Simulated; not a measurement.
Consider the ligand exchange at the Si–N bond: `OC(F)=C=N[SiH3]` + `[AlH2][SeH]` → `[AlH2][Se][SiH3]` + `N=C=C(O)F`.

Program: an electronic-structure code. Geometries: PBE0-D4/def2-TZVP. ΔE: electronic, gas phase. CBS: MP2 limit from def2 TZ/QZ plus the TZ coupled-cluster correction, frozen cores. For Se outer-core shells are correlated without core-valence functions, which leaves a few kJ/mol of doubt a bond. Scalar relativity is left out up to krypton. One conformer a species, not always the lowest.

```json
{"species": "`OC(F)=C=N[SiH3]`", "HF/CBS(def2) energy (Eh)": "-595.85030"}
{"species": "`[AlH2][SeH]`", "HF/CBS(def2) energy (Eh)": "-2643.61078"}
{"species": "`[AlH2][Se][SiH3]`", "HF/CBS(def2) energy (Eh)": "-2933.75381"}
{"species": "`N=C=C(O)F`", "HF/CBS(def2) energy (Eh)": "-305.70787"}
```

Problem. Work out ΔE.

Solution. ΔE = (-2933.75381) + (-305.70787) − (-595.85030) − (-2643.61078) = -0.00060 Eh = -1.6 kJ/mol. CCSD(T)/CBS gives -17.2 kJ/mol.

Largest T1 diagnostic among the species: 0.014.

The D4 term adds −3.9 kJ/mol with B3LYP and −1.9 kJ/mol with PBE0; it sums over pairs of atoms, weighted by their polarisabilities, and B3LYP, whose exchange is more repulsive, gets the larger term. In def2-TZVPP, CCSD(T) changes the Hartree–Fock value by −10.9 kJ/mol (the triples alone add −1.5 kJ/mol) and MP2 changes it by −10.1 kJ/mol.

B3LYP here is the variant with VWN-RPA as its local correlation; programs differ in this.

Wall-clock times of runs on species here (5 to 10 atoms): PBE0-D4/def2-TZVPP single point (4 runs), 1.4 to 4.4 s each on 2 to 4 threads; PBE0-D4/def2-TZVP vibrational analysis (3 runs), 34 s to 2.5 min each on 2 threads. They ran on Arm Neoverse V1 or Arm Neoverse V2 (where recorded). Some hosts were shared with other jobs. The program was a development build.
